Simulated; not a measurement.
All-electron atom: neutral lutetium in [Xe] 4f14 5d1 6s2.

Calculated with a radial shooting solver on a logarithmic mesh with Libxc functionals: Dirac Kohn-Sham, HCTH/407, spin-unpolarised, spherical densities, finite nucleus; open shells fill j = l - 1/2 first; Fermi nuclear charge, rms radius 5.37 fm.

Energy parts (eV):
| part | energy |
|---|---|
| total | -396956.28 |
| kinetic | 442264.33 |
| electron-nucleus | -986968.35 |
| Hartree | 156214.61 |
| exchange-correlation | -8466.87 |

Orbitals (lengths in bohr, moments of r in powers of bohr; r(max) is where P^2 peaks):
1s1/2: occ. 2; eigenvalue (eV) -63127.75; r(max) 0.01214; <1/r> 82.14
2s1/2: occ. 2; eigenvalue (eV) -10749.42; r(max) 0.06952; <1/r> 19.88
2p1/2: occ. 2; eigenvalue (eV) -10265.42; r(max) 0.05192; <1/r> 19.86
2p3/2: occ. 4; eigenvalue (eV) -9148.048; r(max) 0.05844; <1/r> 16.96
3s1/2: occ. 2; eigenvalue (eV) -2437.404; r(max) 0.1960; <1/r> 7.293
3p1/2: occ. 2; eigenvalue (eV) -2222.407; r(max) 0.1838; <1/r> 7.212
3p3/2: occ. 4; eigenvalue (eV) -1983.832; r(max) 0.1973; <1/r> 6.466
3d3/2: occ. 4; eigenvalue (eV) -1617.705; r(max) 0.1550; <1/r> 6.359
3d5/2: occ. 6; eigenvalue (eV) -1565.500; r(max) 0.1587; <1/r> 6.179
4s1/2: occ. 2; eigenvalue (eV) -485.6279; r(max) 0.4464; <1/r> 3.056
4p1/2: occ. 2; eigenvalue (eV) -397.8630; r(max) 0.4472; <1/r> 2.947
4p3/2: occ. 4; eigenvalue (eV) -343.4889; r(max) 0.4759; <1/r> 2.686
4d3/2: occ. 4; eigenvalue (eV) -198.8148; r(max) 0.4753; <1/r> 2.466
4d5/2: occ. 6; eigenvalue (eV) -188.8626; r(max) 0.4845; <1/r> 2.403
5s1/2: occ. 2; eigenvalue (eV) -61.3210; r(max) 1.043; <1/r> 1.145
5p1/2: occ. 2; eigenvalue (eV) -36.9684; r(max) 1.132; <1/r> 1.009
5p3/2: occ. 4; eigenvalue (eV) -30.0162; r(max) 1.221; <1/r> 0.9169
4f5/2: occ. 6; eigenvalue (eV) -11.3793; r(max) 0.4647; <1/r> 1.855
4f7/2: occ. 8; eigenvalue (eV) -9.8338; r(max) 0.4701; <1/r> 1.823
6s1/2: occ. 2; eigenvalue (eV) -4.6040; r(max) 3.076; <1/r> 0.3417
5d3/2: occ. 1; eigenvalue (eV) -1.9787; r(max) 1.769; <1/r> 0.4886
5d5/2: occ. 0; eigenvalue (eV) -1.6543; r(max) 1.844; <1/r> 0.4586

The highest occupied level is 5d3/2 at -1.979 eV. For comparison, the ionisation energy in NIST's Atomic Spectra Database is 5.426 eV (measured). In exact Kohn-Sham theory the highest level is minus the ionisation energy, but local and semilocal functionals leave it too shallow, through self-interaction and a potential that decays too fast; potentials with the right tail come closer.

Beside tabulated values, note that spin-unpolarised runs miss the spin-polarisation part of the exchange energy of open shells.

Timing: the calculation behind this took 0.23 s of wall time on one thread (processor not recorded).
